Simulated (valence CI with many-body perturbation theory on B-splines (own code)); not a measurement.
**Questions on Fm⁸⁶⁺**

Computed by relativistic CI+MBPT: four valence electrons over a frozen Dirac-Fock core [Ne], a basis of 11 s, 11 p, 9 d, 7 f, 5 g, 2 h, 1 i functions for each j, with the one-electron correlation potential Σ1, the two-electron term Σ2, the three-electron term Σ3, Breit, model QED; selected CI, second order for the rest (own B-spline code, finite nucleus).

The last digits are not significant, and no measured levels were compared; by estimate large intervals hold to a few tenths of a per cent, small ones and those within an open d or f shell to about a per cent.

Levels are named by their leading jj configuration (3d3/2^4 stands for four electrons in 3d with j = 3/2), which in mixed levels can hold well under half, so a name can repeat and another be missing.

Rates and lifetimes use the calculated energies. Strong lines usually hold to 10 to 20 %, long lifetimes can be off by a factor of two.

(1) What is the ground level?

(2) What is the ionisation energy?

(3) What are the static dipole polarisabilities of the lowest levels?

(4) How well does LS coupling describe the low levels?

(5) Name the longest-lived excited levels whose lifetime is computed, and their main decay.

## Answers

(1) (3s^2 3p1/2^2) J=0, composition 67 % 3s2 3p2 3P + 33 % 3s2 3p2 1S.

(2) 14186 eV; NIST lists 14180 ± 240 eV (theoretical).

(3) (3s^2 3p1/2^2) J=0 0.000341 bohr³, of which the core gives 1.07e-05.

(4) Among the lowest 20 levels the leading LS term, summed over configurations, holds 58 % on average. For single configurations the figures are 54 % in LS and 91 % in jj coupling. Terms mix most in the J = 2 level at 2575.5 eV, where the leading one holds 26 %.

(5) (3s^2 3p1/2 3p3/2) J=2 at 1603.9 eV lives 580 ps, mostly by E2 to (3s^2 3p1/2^2) J=0.

Time and hardware: the run behind this took 3 min of wall time on one thread of Arm Neoverse V2. The host was shared with other jobs, which can slow a run.
